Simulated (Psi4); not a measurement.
C2H10Al2, singlet, at a GFN2-xTB geometry (such geometries of metal compounds can be far from the true shape). Base run: Psi4 1.11 with CAM-B3LYP/def2-SV(P).

Psi4 was given this input:
```
memory 2 GB

molecule {
0 1
  Al    1.28736537   -0.01642584    0.22825477
  Al   -1.29083694    0.01525372    0.20781473
  C     0.02296813    1.65687461   -0.32912975
  H     0.89539828    2.29703449   -0.10511443
  H    -0.83691170    2.31832018   -0.11884823
  H     0.03035899    1.54625732   -1.43281829
  H     1.69750573   -0.02562045    1.72313156
  H     2.40877121   -0.02718069   -0.84858799
  C    -0.01765425   -1.65508046   -0.33835543
  H    -0.89351296   -2.29639794   -0.13170284
  H     0.83879701   -2.31768363   -0.11796905
  H    -0.00747711   -1.53853160   -1.44141118
  H    -1.72472561    0.01643009    1.69600003
  H    -2.39495672    0.03184494   -0.88667205
}

set basis def2-sv(p)

energy('cam-b3lyp')
print_variables()
```

The base run was repeated with changes; each row names its change, and settings that it needs were set with it.

| change | ΔE vs base (mEh) | SCF cycles | grid points | basis functions |
|---|---|---|---|---|
| base | 0.000 | 7 | 299015 | 84 |
| puream = true | 0.000 | 7 | 299015 | 84 |
| dft_radial_points = 99 | 0.001 | 7 | 391630 | 84 |
| guess = huckel | 0.000 | 8 | 299015 | 84 |
| dft_radial_points = 150 | 0.001 | 7 | 592105 | 84 |
| dft_nuclear_scheme = becke | -0.072 | 7 | 296666 | 84 |
| df_basis_scf = def2-universal-jkfit | 0.000 | 7 | 299015 | 84 |
| dft_radial_points = 50 | -0.019 | 7 | 201790 | 84 |
| d_convergence = 1e-10 | 0.000 | 12 | 299015 | 84 |
| d_convergence = 1e-4 | 0.000 | 7 | 299015 | 84 |
| scf_type = out_of_core | 0.125 | 7 | 299015 | 84 |
| e_convergence = 1e-10 | 0.000 | 10 | 299015 | 84 |
| puream = false | -14.825 | 7 | 299015 | 88 |
